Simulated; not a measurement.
`N#C[Si](Cl)(Cl)C#N` + `[CH3][GeH2][SH]` → `C[Si](Cl)(Cl)C#N` + `N#[C][GeH2][SH]`  (redistribution)

Program: an electronic-structure code. Geometries: PBE0-D4/def2-TZVP. ΔE: electronic, gas phase. CCSD(T)/CBS is the MP2 limit (def2-TZVPP, def2-QZVPP) plus CCSD(T) − MP2 in def2-TZVPP, frozen cores. Functionals use def2-TZVPP. For Ge outer-core shells are correlated without core-valence functions, which leaves a few kJ/mol of doubt a bond. Scalar relativity is left out up to krypton. Each species was taken in one conformer, which may not be the lowest.

```tsv
level	ΔE (eV)
revPBE-D4	-0.30
CCSD(T)/def2-SVP	-0.31
```

Task: What does CCSD(T)/CBS give? (An estimate is asked.)

Result: the program gave: -0.32 eV. The listed levels differ from it by 0.02, 0.01 eV.

Task: What do rigid-rotor, harmonic-oscillator terms from PBE0-D4/def2-TZVP frequencies (298.15 K, 1 bar) make of the CCSD(T)/CBS value? (Best estimate.)

Result: Computed: ΔZPE = 0.00 eV, ΔH = -0.32 eV, ΔS = 3 J/(mol·K), ΔG = -0.33 eV.

Largest T1 diagnostic among the species: 0.012.

In def2-TZVPP, CCSD(T) changes the Hartree–Fock value by +0.09 eV (the triples alone add +0.01 eV) and MP2 changes it by +0.11 eV. From BLYP to BHLYP (50 % exact exchange), in def2-TZVPP and without D4, ΔE moves by −0.07 eV. Leaving LDA and LC-ωPBE aside and taking each functional with its dispersion term where it has one, the values, not all of them listed here, spread over 0.08 eV, from ωB97X-V to BLYP-D4.

CCSD(T)/CBS has its own doubt, a few kJ/mol and more with outer-core shells, so smaller differences from it don't rank the levels.

Wall times of runs on species here (7 to 9 atoms): revPBE-D4/def2-TZVPP single point (4 runs), 1.2 to 2.9 s each on 2 to 4 threads; PBE0-D4/def2-TZVP vibrational analysis (4 runs), 61 s to 2.1 min each on 2 to 4 threads, plus one NVIDIA H100 GPU for one of the runs. They ran on various AMD EPYC, Arm Neoverse and Intel Xeon processors. The hosts and some GPUs were shared with other jobs. The program was a development build.
